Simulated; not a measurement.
# Nudged elastic band run: CH7BFN

Input file:

```yaml
crystal:
  periodic: [false, false, false]
  atoms:
    - { symbol: B, position_ang: [-0.137958, 0.346505, 0.203692] }
    - { symbol: "N", position_ang: [-0.111971, 0.00761, 1.574246] }
    - { symbol: H, position_ang: [-0.950677, -0.166215, 2.093307] }
    - { symbol: H, position_ang: [0.67143, 0.228344, 2.156591] }
    - { symbol: H, position_ang: [0.8987, 0.712424, -0.285637] }
    - { symbol: C, position_ang: [-1.451897, 0.231206, -0.665367] }
    - { symbol: H, position_ang: [-2.323672, -0.12934, -0.113619] }
    - { symbol: H, position_ang: [-1.698159, 1.20974, -1.091424] }
    - { symbol: H, position_ang: [-1.283825, -0.437443, -1.515172] }
    - { symbol: F, position_ang: [0.62515, -2.724854, 0.891194] }
    - { symbol: H, position_ang: [0.40368, -1.896779, 1.195189] }
basis:
  gaussian: { orbitals: def2-SVP }
hamiltonian:
  xc: hf
neb:
  order_check: false
  images: 7
  f_tol: 0.03
  max_iterations: 60
  initial_path: linear
  final_atoms:
    - { symbol: B, position_ang: [-0.01024407, -0.56607674, 0.00043116] }
    - { symbol: "N", position_ang: [-0.00440955, -0.25935252, 1.67281554] }
    - { symbol: H, position_ang: [-0.83881228, -0.62982424, 2.10070763] }
    - { symbol: H, position_ang: [0.05319377, 0.72512926, 1.87673334] }
    - { symbol: H, position_ang: [1.04638847, -0.07601318, -0.37255955] }
    - { symbol: C, position_ang: [-1.34804773, 0.09730263, -0.59984652] }
    - { symbol: H, position_ang: [-2.26165801, -0.32458238, -0.16254777] }
    - { symbol: H, position_ang: [-1.3835837, 1.18514764, -0.46943549] }
    - { symbol: H, position_ang: [-1.3972558, -0.09137813, -1.67604108] }
    - { symbol: F, position_ang: [-0.00543836, -1.95865704, -0.0133111] }
    - { symbol: H, position_ang: [0.79066826, -0.7204973, 2.08605385] }
```

Launched with:

```bash
$ dft run input.yaml --threads 1 --pin off --max-ram 2048MiB --backend cpu --events-out ev --progress --plain --runs-dir out
```

Output, in part (warnings, iteration lines, the closing report on the highest movable image, with atoms numbered from 0):

```
NEB end point (image 0): max|allowed force component| = 1.918e-2 eV/Å (the criterion of neb.relax_end_points is 1.000e-2)
NEB end point (image 8): max|allowed force component| = 1.455e-2 eV/Å (the criterion of neb.relax_end_points is 1.000e-2)
NEB iter   1: max|band force component| = 1.573e1 eV/Å  barrier→ = 3.9078 eV  barrier← = 4.5905 eV  Δτ_max = 0.2000 Å  (317 SCF iters)
NEB iter   2: max|band force component| = 3.021e0 eV/Å  barrier→ = 1.6291 eV  barrier← = 2.3118 eV  Δτ_max = 0.2000 Å  (238 SCF iters)
NEB iter   3: max|band force component| = 9.545e0 eV/Å  barrier→ = 1.3555 eV  barrier← = 2.0382 eV  Δτ_max = 0.0990 Å  (217 SCF iters)
NEB iter   4: max|band force component| = 1.623e0 eV/Å  barrier→ = 1.1879 eV  barrier← = 1.8705 eV  Δτ_max = 0.1999 Å  (235 SCF iters)
NEB iter   5: max|band force component| = 3.174e0 eV/Å  barrier→ = 0.8878 eV  barrier← = 1.5705 eV  Δτ_max = 0.0995 Å  (228 SCF iters)
NEB iter   6: max|band force component| = 7.603e-1 eV/Å  barrier→ = 0.7541 eV  barrier← = 1.4368 eV  Δτ_max = 0.0935 Å  (232 SCF iters)
NEB iter   7: max|band force component| = 9.408e-1 eV/Å  barrier→ = 0.6525 eV  barrier← = 1.3352 eV  CI = image 3  Δτ_max = 0.2000 Å  (237 SCF iters)
NEB iter   8: max|band force component| = 2.114e0 eV/Å  barrier→ = 1.0924 eV  barrier← = 1.7751 eV  CI = image 3  Δτ_max = 0.0995 Å  (230 SCF iters)
NEB iter   9: max|band force component| = 1.306e0 eV/Å  barrier→ = 1.0880 eV  barrier← = 1.7706 eV  CI = image 3  Δτ_max = 0.0972 Å  (235 SCF iters)
NEB iter  10: max|band force component| = 5.914e-1 eV/Å  barrier→ = 1.0671 eV  barrier← = 1.7498 eV  CI = image 3  Δτ_max = 0.0438 Å  (237 SCF iters)
NEB iter  11: max|band force component| = 2.285e-1 eV/Å  barrier→ = 1.0638 eV  barrier← = 1.7465 eV  CI = image 3  Δτ_max = 0.0998 Å  (231 SCF iters)
NEB iter  12: max|band force component| = 2.528e-1 eV/Å  barrier→ = 1.0625 eV  barrier← = 1.7452 eV  CI = image 3  Δτ_max = 0.0385 Å  (224 SCF iters)
NEB iter  13: max|band force component| = 7.091e-2 eV/Å  barrier→ = 1.0621 eV  barrier← = 1.7448 eV  CI = image 3  Δτ_max = 0.0279 Å  (226 SCF iters)
NEB iter  14: max|band force component| = 2.740e-2 eV/Å  barrier→ = 1.0620 eV  barrier← = 1.7447 eV  CI = image 3  Δτ_max = 0.0000 Å  (464 SCF iters)
Total energy: -5996.32486721 eV, -220.3608744151 hartree
Atom 0 at    -0.001828    -0.134362     0.161518 Å, force    -0.001718    -0.010137     0.000904 eV/Å
Atom 1 at    -0.104606    -0.041224     1.692687 Å, force     0.007842     0.013000     0.006820 eV/Å
Atom 2 at    -1.006828     0.160865     2.083915 Å, force    -0.000586    -0.002167    -0.000494 eV/Å
Atom 3 at     0.611229     0.474754     2.169965 Å, force    -0.001897     0.002300     0.001305 eV/Å
Atom 4 at     1.037964     0.260499    -0.286064 Å, force     0.001393     0.001974    -0.001329 eV/Å
Atom 5 at    -1.344852    -0.071970    -0.671761 Å, force     0.000430     0.000028     0.000924 eV/Å
Atom 6 at    -2.174895    -0.586887    -0.179834 Å, force     0.000770     0.000535    -0.000723 eV/Å
Atom 7 at    -1.636473     0.974691    -0.812848 Å, force    -0.001260     0.000666    -0.002952 eV/Å
Atom 8 at    -1.219470    -0.508242    -1.664218 Å, force     0.000608    -0.001978     0.001638 eV/Å
Atom 9 at     0.324870    -1.874955     0.508417 Å, force    -0.002075     0.010948    -0.004021 eV/Å
Atom 10 at     0.155690    -1.271970     1.441223 Å, force    -0.003508    -0.015170    -0.002073 eV/Å
Dipole moment:    -0.173825     0.490055     0.577957 e Å
```

It converged. The profile has 2 maxima (images 3, 6) with wells between them (image 5): this band takes more than one step, which may be the mechanism or a detour left from its start path. Neighbouring images differ by up to 1.5 eV, so the band resolves the path poorly. Another band between the same ends (7 images) ends at a top of the same energy, where a vibrational analysis finds 1 clearly imaginary mode. The orbitals stay closed-shell, which can raise the energy where a bond breaks towards radicals; this wasn't checked here.

Final band (atoms are numbered from 1 in the order of the input):

| image | path coordinate (Å) | energy (kJ/mol) | F10–H11 (Å) | B1–F10 (Å) | N2–H11 (Å) |
| --- | --- | --- | --- | --- | --- |
| 0 | 0.00 | 0.0 | 0.91 | 3.24 | 2.01 |
| 1 | 0.59 | 2.4 | 0.91 | 2.95 | 1.99 |
| 2 | 1.19 | 24.5 | 0.92 | 2.40 | 1.76 |
| 3 | 1.78 | 102.5 | 1.12 | 1.80 | 1.28 |
| 4 | 2.49 | -46.3 | 1.92 | 1.42 | 1.01 |
| 5 | 3.21 | -61.3 | 2.34 | 1.39 | 1.01 |
| 6 | 3.92 | -59.7 | 2.32 | 1.39 | 1.01 |
| 7 | 4.64 | -63.1 | 2.39 | 1.39 | 1.01 |
| 8 | 5.35 | -65.9 | 2.56 | 1.39 | 1.01 |

Time of the run: 2.1 min on 1 thread of Arm Neoverse V2, on a shared host, peak memory 0.16 GiB.
